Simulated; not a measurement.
The numbers below are computed, except where a source is named.
The thorium ion Th2+, configuration [Rn] 5f1 6d1 (the NIST ground configuration). Level of theory: Dirac Kohn-Sham, RPBE, spin-unpolarised, spherical densities, point nucleus; open shells are shared between the two j in proportion to 2j + 1 (a radial shooting solver on a logarithmic mesh with Libxc functionals).

Normalised radial functions P(r) = r R(r) (large component), r in bohr:

r	6s1/2	6p1/2	6p3/2
0.00307	0.1101	0.0277	0.0081
0.004883	0.1232	0.0453	0.0179
0.007765	0.1126	0.0738	0.0376
0.01245	0.0550	0.1154	0.0731
0.0198	-0.0574	0.1566	0.1212
0.03149	-0.1721	0.1536	0.1522
0.05008	-0.1371	0.0348	0.0909
0.07965	0.1289	-0.1760	-0.1015
0.1267	0.2377	-0.1751	-0.2017
0.2015	-0.2084	0.2116	0.1008
0.323	-0.2239	0.1955	0.2620
0.5137	0.4987	-0.4260	-0.2902
0.817	-0.0002	-0.1095	-0.2772
1.299	-0.9414	0.8000	0.6032
2.067	-0.6221	0.7194	0.7848
3.287	-0.1078	0.1910	0.2849
5.227	-0.0039	0.0134	0.0302
8.381	0.0000	0.0001	0.0005

6s1/2: eigenvalue -55.625 eV, 5 radial nodes at r = 0.0160, 0.0655, 0.169, 0.372, 0.817 bohr, <r> = 1.55 bohr, 90 % of the charge inside 2.21 bohr. 6p1/2: eigenvalue -39.474 eV, 4 radial nodes at r = 0.0543, 0.160, 0.375, 0.860 bohr, <r> = 1.74 bohr, 90 % of the charge inside 2.50 bohr. 6p3/2: eigenvalue -31.969 eV, 4 radial nodes at r = 0.0640, 0.180, 0.416, 0.956 bohr, <r> = 1.96 bohr, 90 % of the charge inside 2.82 bohr.

Run time: the run behind this took 0.3 s on one thread (processor not recorded).
